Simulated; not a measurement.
Fm4+, 96 electrons, occupied as [Xe] 4f14 5d10 5f10.25 6s1.75 6p6 (fractional occupations, a model configuration).

All-electron calculation, scalar-relativistic Kohn-Sham, r2SCAN, spin-polarised, spherical densities, finite nucleus; open shells are filled with parallel spins first (spin-orbit coupling, left out, can overturn this in heavy ions); meta-GGA in the generalised Kohn-Sham scheme; Fermi nuclear charge, rms radius 5.89 fm (estimated from 0.836 A^(1/3) + 0.57 fm). Program: a radial shooting solver on a logarithmic mesh with Libxc functionals.

Energy parts (eV):
| part | energy |
|---|---|
| total | -944050.94 |
| kinetic | 1153566.82 |
| electron-nucleus | -2425356.75 |
| Hartree | 342676.65 |
| exchange-correlation | -14937.65 |

Orbitals (lengths in bohr, moments of r in powers of bohr; <r^-3> diverges for s and p1/2):
orbital,occ.,eigenvalue (eV),<r>,<r^4>,<r^-3>,<1/r>
1s up,1,-142759.5,0.01200,1.240e-07,-,143.7
1s down,1,-142759.5,0.01200,1.240e-07,-,143.7
2s up,1,-27664.86,0.05031,0.00001624,-,33.97
2s down,1,-27664.84,0.05031,0.00001624,-,33.97
2p up,3,-22244.27,0.04811,0.00001626,68370,26.92
2p down,3,-22244.24,0.04811,0.00001626,68370,26.92
3s up,1,-7219.021,0.1301,0.0005701,-,12.41
3s down,1,-7218.166,0.1300,0.0005700,-,12.42
3p up,3,-5738.499,0.1363,0.0007310,17180,10.46
3p down,3,-5737.583,0.1363,0.0007309,17180,10.46
3d up,5,-4612.506,0.1247,0.0005733,1749,9.590
3d down,5,-4611.799,0.1247,0.0005732,1749,9.591
4s up,1,-1969.268,0.2792,0.01103,-,5.436
4s down,1,-1968.858,0.2793,0.01103,-,5.435
4p up,3,-1485.987,0.3043,0.01603,4725,4.674
4p down,3,-1485.732,0.3043,0.01603,4722,4.673
4d up,5,-1054.804,0.3147,0.01975,446.3,4.212
4d down,5,-1054.472,0.3147,0.01973,446.0,4.211
4f up,7,-619.6213,0.3047,0.02014,102.7,3.868
4f down,7,-618.9061,0.3047,0.02009,102.6,3.868
5s up,1,-491.1491,0.5690,0.1823,-,2.499
5s down,1,-488.8723,0.5678,0.1808,-,2.507
5p up,3,-337.3516,0.6442,0.3071,1200,2.128
5p down,3,-334.2586,0.6426,0.3046,1211,2.135
5d up,5,-189.2937,0.7413,0.5807,96.38,1.795
5d down,5,-185.6599,0.7400,0.5796,97.18,1.801
5f up,7,-52.9192,1.017,2.806,12.79,1.289
5f down,3.25,-49.4619,1.032,3.087,12.60,1.277
6s up,1,-107.6617,1.223,3.945,-,1.089
6s down,0.75,-104.7629,1.235,4.122,-,1.076
6p up,3,-69.1755,1.494,8.973,209.8,0.8663
6p down,3,-67.3407,1.514,9.477,200.0,0.8516
6d up,0,-35.0580,2.061,34.97,10.80,0.6140
6d down,0,-34.1529,2.092,37.25,10.26,0.6032
7s up,0,-33.0757,2.713,92.79,-,0.4726
7s down,0,-32.4228,2.742,97.58,-,0.4693

The highest occupied level is 5f down at -49.462 eV. The density falls to 0.001 e/bohr^3 at r = 3.14 bohr. Spin moment in Bohr magnetons: 4.

Time and hardware: the run behind this needed 0.41 s on one thread (processor not recorded).
